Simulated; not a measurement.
Compare A (`B/C=C(\C)S`) with its isomer B (`CB(C)C=S`).

Calculated with an electronic-structure code (gas phase, PBE0-D4/def2-TZVP geometries, no zero-point term in ΔE). CCSD(T)/CBS is the MP2 limit (def2-TZVPP, def2-QZVPP) plus CCSD(T) − MP2 in def2-TZVPP, frozen cores. DFT in def2-TZVPP. B3LYP here is the variant with VWN-RPA as its local correlation; programs differ in this. Each species was taken in one conformer, which may not be the lowest.

A:

```xyz
12

B    -0.027    1.876   -0.828
C     0.313    0.421   -1.085
C     0.168   -0.589   -0.190
C    -0.349   -0.456    1.202
S     0.624   -2.195   -0.696
H     0.143    2.687   -1.692
H    -0.467    2.255    0.220
H     0.709    0.135   -2.059
H     0.404   -0.793    1.919
H    -0.610    0.576    1.423
H    -1.234   -1.083    1.339
H     0.326   -2.835    0.446
```

B:

```xyz
12

C    -1.413    0.395    0.360
B     0.026   -0.119    0.014
C     0.869    0.497   -1.151
C     0.628   -1.253    0.886
S     1.500   -0.743    2.152
H    -2.081   -0.366    0.770
H    -1.899    0.901   -0.477
H    -1.280    1.145    1.152
H     0.638   -0.090   -2.052
H     1.948    0.428   -0.999
H     0.593    1.530   -1.377
H     0.471   -2.324    0.722
```

Question: Which is lower in electronic energy at CCSD(T)/CBS, and by how much? (Estimate.)

Answer: The calculation gave: B, by 13.3 kcal/mol.

Question: Give E(B) − E(A) in kcal/mol with PBE-D4, B2PLYP, ωB97M-V, MP2/def2-TZVPP, CCSD(T)/def2-TZVPP, PBE0-D4, B3LYP. (An estimate is asked.)

Answer: Computed: PBE-D4 -11.9, B2PLYP -12.6, ωB97M-V -13.1, MP2/def2-TZVPP -12.5, CCSD(T)/def2-TZVPP -13.5, PBE0-D4 -11.9, B3LYP -12.3. None reverses the order clearly.

Largest T1 diagnostic: 0.016.

In def2-TZVPP, CCSD(T) changes the Hartree–Fock value by −1.9 kcal/mol (the triples alone add +0.0 kcal/mol) and MP2 changes it by −0.9 kcal/mol.

Wall times of runs on species here (12 atoms): PBE-D4/def2-TZVPP single point (2 runs), 2.8 to 4.3 s each; PBE0-D4/def2-TZVPP single point (2 runs), 3.1 to 5.5 s each; B97M-V/def2-TZVPP single point, 17 s; MP2/def2-QZVPP single point (2 runs), 29 to 46 s each; CCSD(T)/def2-TZVPP single point (2 runs), 2.8 to 4.4 min each; PBE0-D4/def2-TZVP vibrational analysis, 5 min. They ran on 4 threads of Arm Neoverse V1 (where recorded). Some hosts were shared with other jobs. The program was a development build.
